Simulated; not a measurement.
Two structures of CH$_{10}$OSi$_{2}$, closed shell, reached by relaxing down either side of one saddle point (PBE0-D4/def2-TZVP). Energies are electronic, without zero-point energy. Computed with an electronic-structure code (basis: def2-TZVPP and def2-QZVPP); correlated methods freeze the cores. Extrapolation: Hartree–Fock as exp(−7.88 √X), correlation as X^−2.97. First:

Si1  (-0.515, -1.050, 0.373)
Si2  (-0.456, 1.078, 1.359)
H3  (-1.571, -1.859, 1.051)
H4  (0.780, -1.742, 0.636)
C5  (-0.859, -0.965, -1.466)
H6  (2.102, 1.647, -0.545)
O7  (2.002, 0.697, -0.640)
H8  (0.772, 1.267, 2.184)
H9  (-1.624, 1.306, 2.258)
H10  (-0.481, 2.152, 0.326)
H11  (-0.898, -1.968, -1.899)
H12  (-0.065, -0.400, -1.958)
H13  (-1.814, -0.473, -1.661)
H14  (2.626, 0.312, -0.019)
(Å)

Second:

```
14
angstrom
Si 0.6980 -1.3799 -0.1404
Si -0.7345 2.0667 1.4446
H 0.1866 -0.9408 1.1823
H 0.9394 -2.8517 -0.1036
C -0.5382 -1.0012 -1.4804
H 0.3682 1.9911 0.4541
O 2.1218 -0.5676 -0.3365
H -0.2705 1.5521 2.7564
H -1.8832 1.2535 0.9689
H -1.1695 3.4795 1.5938
H -1.4832 -1.5131 -1.2770
H -0.1820 -1.3358 -2.4583
H -0.7380 0.0712 -1.5369
H 2.6849 -0.8239 -1.0672
```

Question: Which bonds change from the first to the second?

Answer: CH₈Si₂ ([CH3][SiH2][SiH3]) + H₂O → CH₆OSi ([CH3][SiH2][OH]) + SiH₄; bonds formed: Si1–O7, Si2–H6; bonds broken: Si1–Si2, H6–O7.

Question: Give the saddle point's structure and its height above each. (To be estimated.)

Answer: Computed: 43.75 kcal/mol above the first and 63.86 kcal/mol above the second (CCSD(T) at an estimated basis limit (MP2 extrapolated from triple and quadruple zeta, plus CCSD(T) − MP2 in triple zeta)).
Si1  (0.336, -1.024, 0.106)
Si2  (-0.455, 1.465, 1.107)
H3  (-0.177, -1.481, 1.420)
H4  (1.141, -2.209, -0.363)
C5  (-0.872, -0.766, -1.297)
H6  (1.443, 0.824, 0.303)
O7  (1.934, -0.070, 0.111)
H8  (-0.048, 1.983, 2.455)
H9  (-1.816, 0.874, 1.321)
H10  (-0.712, 2.692, 0.277)
H11  (-1.195, -1.740, -1.679)
H12  (-0.377, -0.239, -2.118)
H13  (-1.745, -0.184, -1.001)
H14  (2.543, -0.126, -0.643)
(Å)

The T1 diagnostic stays at or below 0.013.

Labels in which every atom is bracketed show which atoms are joined, not bond orders.

For scale, one of the runs: CCSD(T)/def2-TZVPP, 286 basis functions, launched by `dft run in.yaml --threads 8 --pin off --events-out ev --progress --plain --max-ram 19148MiB`. Time: 89 s of wall clock on 8 CPU threads of an Arm Neoverse V2; the host was shared. Peak host memory: 8.3 GiB.
